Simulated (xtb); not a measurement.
xtb input:

```bash
xtb mol.xyz --gfn 2 --sp --chrg 0 --uhf 2
```
mol.xyz:
```
3

Be     0.00000000     0.00000000     0.00000000
Cl    -0.00000000    -0.00000000    -1.80410498
Cl     0.00000000     0.00000000     1.80410498
```

Question: Which total energy does the run end on?

Answer: -9.61058 Eh (GFN2-xTB).
